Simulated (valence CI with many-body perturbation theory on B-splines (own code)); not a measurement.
Ac LXVIII: magnetic and hyperfine properties of the levels

Level of theory: valence CI with perturbative core correlation (CI+MBPT): four valence electrons over a frozen Dirac-Fock core [Ar], a basis of 7 s, 7 p, 8 d, 6 f, 4 g, 1 h functions for each j, with the one-electron correlation potential Σ1 (screened to all orders), the two-electron term Σ2, the three-electron term Σ3, Breit, model QED; selected single and double excitations, second order for the rest, scaled by the run's own slope (own B-spline code, finite nucleus).

No measured spectrum was set against this ion. As an estimate, large intervals hold to a few tenths of a per cent, small ones and those within an open d or f shell to about a per cent. Excitations out of the core, of the other parity, are not computed and may begin above about 310 eV (a cautious bound); beyond it only levels of the ground parity were kept, without lifetimes. Only levels of the ground parity were solved; by the run's estimate the other parity begins above the list, which can be wrong where configurations are misplaced.

A/g_I is the dipole constant over the nuclear g factor μ/I (μ in nuclear magnetons, uniformly magnetised nucleus), B/Q the quadrupole constant per barn. Both hold the static response of the core; the bare values leave it out. Large factors of s and p1/2 electrons are usually good to 5 to 10 %; those of open d and f shells near neutrality can be off by tens of per cent, and small factors of p3/2, d and f electrons come from cancelling terms and can be off by a factor of two or in sign, in half-filled shells by more. B is blank for J = 1/2, where it vanishes, and for nearly pure S terms. Energies count from the lowest level. Levels with J = 0 are left out.

Levels are named by their leading jj configuration (3d3/2^4 stands for four electrons in 3d with j = 3/2), which in mixed levels can hold well under half, so a name can repeat and another be missing. Letters in brackets count levels of one name in rising energy.

| Level | E (× 10³ cm⁻¹) | g | A/g_I (MHz) | A/g_I bare | B/Q (MHz/b) | B/Q bare |
| --- | --- | --- | --- | --- | --- | --- |
| (3d3/2^3 3d5/2) J=1 | 1313.8 | 1.484 | -19600 | -16600 | 33900 | 34000 |
| (3d3/2^3 3d5/2) J=4 | 1425.4 | 1.042 | 125000 | 125000 | 10500 | 9910 |
| (3d3/2^3 3d5/2) J=2 | 1476.0 | 1.160 | 86300 | 87600 | 135000 | 136000 |
| (3d3/2^3 3d5/2) J=3 | 1506.2 | 1.082 | 113000 | 114000 | 110000 | 110000 |
| (3d3/2^2 3d5/2^2) J=2 [a] | 2708.6 | 1.330 | 21300 | 23400 | 60300 | 60600 |
| (3d3/2^2 3d5/2^2) J=4 [a] | 2737.7 | 1.122 | 99400 | 100000 | -50500 | -51100 |
| (3d3/2^2 3d5/2^2) J=3 [a] | 2763.2 | 1.186 | 75200 | 76600 | 22300 | 22400 |
| (3d3/2^2 3d5/2^2) J=5 | 2786.8 | 1.073 | 112000 | 113000 | 99800 | 100000 |
| (3d3/2^2 3d5/2^2) J=6 | 2810.0 | 1.054 | 120000 | 121000 | 129000 | 129000 |
| (3d3/2^2 3d5/2^2) J=1 | 2860.3 | 1.017 | 138000 | 139000 | 24500 | 24500 |
| (3d3/2^2 3d5/2^2) J=3 [b] | 2874.8 | 1.030 | 132000 | 132000 | 17600 | 17700 |
| (3d3/2^2 3d5/2^2) J=4 [b] | 2882.1 | 1.022 | 128000 | 129000 | -26500 | -26400 |
| (3d3/2^2 3d5/2^2) J=2 [b] | 2907.6 | 1.058 | 118000 | 119000 | 64400 | 64700 |
| (3d3/2^2 3d5/2^2) J=2 [c] | 3040.9 | 0.942 | 160000 | 160000 | -15600 | -15800 |
| (3d3/2^2 3d5/2^2) J=4 [c] | 3093.5 | 1.160 | 86400 | 87700 | 189000 | 190000 |
| (3d3/2^2 3d5/2^2) J=2 [d] | 3239.5 | 1.080 | 116000 | 117000 | -90500 | -90900 |
| (3d3/2 3d5/2^3) J=4 [a] | 4138.8 | 1.172 | 79000 | 80300 | -117000 | -117000 |
| (3d3/2 3d5/2^3) J=3 [a] | 4154.1 | 1.221 | 56800 | 58300 | 9140 | 9420 |
| (3d3/2 3d5/2^3) J=1 [a] | 4209.6 | 1.065 | 99700 | 100000 | 49000 | 49100 |
| (3d3/2 3d5/2^3) J=6 | 4211.0 | 1.076 | 110000 | 111000 | 149000 | 150000 |
| (3d3/2 3d5/2^3) J=5 | 4212.2 | 1.124 | 96500 | 97600 | -73900 | -74400 |
| (3d3/2 3d5/2^3) J=2 [a] | 4303.1 | 1.042 | 126000 | 127000 | 94600 | 94800 |
| (3d3/2 3d5/2^3) J=3 [b] | 4320.2 | 1.076 | 111000 | 112000 | 22100 | 22500 |
| (3d3/2 3d5/2^3) J=4 [b] | 4478.5 | 1.043 | 122000 | 122000 | 143000 | 144000 |
| (3d3/2 3d5/2^3) J=3 [c] | 4482.4 | 1.048 | 120000 | 121000 | 157000 | 158000 |
| (3d3/2 3d5/2^3) J=1 [b] | 4489.8 | 1.366 | 25600 | 27900 | -86500 | -86800 |
| (3d3/2 3d5/2^3) J=2 [b] | 4519.4 | 1.105 | 103000 | 104000 | -206000 | -207000 |

**Question.** Take the isotope of mass number 227, with I = 3/2, μ = 1.1 μN and Q = 1.74 b. What is the hyperfine structure of (3d3/2^3 3d5/2) J=4?

**Answer.** From the table A = 91500 MHz, B = 18200 MHz. Shifts from the centre of gravity in MHz: F = 5/2: -677000, F = 7/2: -370000, F = 9/2: 37800, F = 11/2: 554000.

The calculation behind this needed 22 s (wall time) on one thread of Intel Xeon at 2.3 GHz. The host was shared with other jobs.
